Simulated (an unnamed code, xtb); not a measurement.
One start relaxed at several levels (xtb for GFN2-xTB, else the unnamed code in def2-TZVP; the unnamed code runs restricted): C2H8Ge2 (intended: SMILES C=[CH][GeH2][GeH3]), bond C1-H5 stretched by 1.4 A.

```xyz
12

C      0.5539    -1.8536     1.4684
C      0.6408    -0.8892     0.5534
Ge    -0.8762     0.2214     0.1508
Ge    -0.2705     1.8048    -1.5380
H      2.5295    -3.2751     1.9700
H     -0.3740    -2.0302     2.0031
H      1.5746    -0.7233     0.0260
H     -2.0414    -0.6626    -0.3621
H     -1.3193     0.9738     1.4313
H      0.8977     2.6835    -1.0225
H     -1.4910     2.7024    -1.8656
H      0.1761     1.0480    -2.8148
```
Charge 0, spin multiplicity 1.

The start has about Cs symmetry, which a relaxation tends to keep; saddle points are then followed down their imaginary modes, and whether a run stops on one can hang on numerical noise. Bonds are judged by distance (1.2 times the sum of covalent radii, 1.32 for bridging hydrogen, 1.5 where pieces are held stiffly; atoms across a flat four-ring of two O, N, S or halogen bridges, and doubly bridged s-block atoms, are not joined).

```csv
level,first stationary point,lowering from it (kcal/mol),final structure,point group,C–C bonds (Å),C–Ge bonds (Å),Ge–Ge bonds (Å),lowest mode (cm⁻¹),"rough cost (core-s, shared machine)"
GFN2-xTB,"saddle of order 2, 66i, 28i cm⁻¹",1.0,same bonds,C1,1.323,1.951,2.383,12,-
PBE,minimum,0.0,same bonds,C1,1.338,1.954,2.443,53,700
PBE0,"first-order saddle, 85i cm⁻¹",1.6,same bonds,C1,(withheld),(withheld),(withheld),56,2000
```

Problem. Estimate the withheld PBE0 entries.

Solution. 
- PBE0, C–C bonds (Å): 1.328
- PBE0, C–Ge bonds (Å): 1.941
- PBE0, Ge–Ge bonds (Å): 2.429
